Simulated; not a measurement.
CH5B2N, SMILES `NB1BC1` at its PBE0-D4/def2-TZVP geometry, where that method's forces vanish. The species carries charge 0 and has multiplicity 1.

```xyz
9

N    -0.3443    1.5077   -0.6009
B     0.0534    0.4601    0.2033
B     0.6557   -0.5905    1.1787
C     0.0959   -1.1902   -0.0729
H     0.0001    2.4417   -0.4589
H    -1.0213    1.4286   -1.3408
H     0.6879   -1.0422    2.2745
H     0.3305   -0.8878   -1.0998
H    -0.4579   -2.1275   -0.0831
```

Task: What forces (eV/Å) does r2SCAN-D4/def2-TZVPP give on these atoms? (Estimate.)

Result: the program gave:
```
N1  -0.012  0.046 -0.041
B2   0.082  0.005  0.114
B3  -0.002  0.046  0.103
C4  -0.004 -0.067 -0.080
H5  -0.010  0.020 -0.009
H6  -0.015  0.015 -0.030
H7  -0.003 -0.001 -0.045
H8  -0.051 -0.036  0.011
H9   0.016 -0.028 -0.021
```

Wall-clock times of runs on this molecule (9 atoms): PBE0-D4/def2-TZVPP single point, 2.7 s; PBE0-D4/def2-TZVP vibrational analysis, 94 s. They ran on 2 threads of Arm Neoverse V1. The hosts were shared, so the times are rough. The program was a development build.
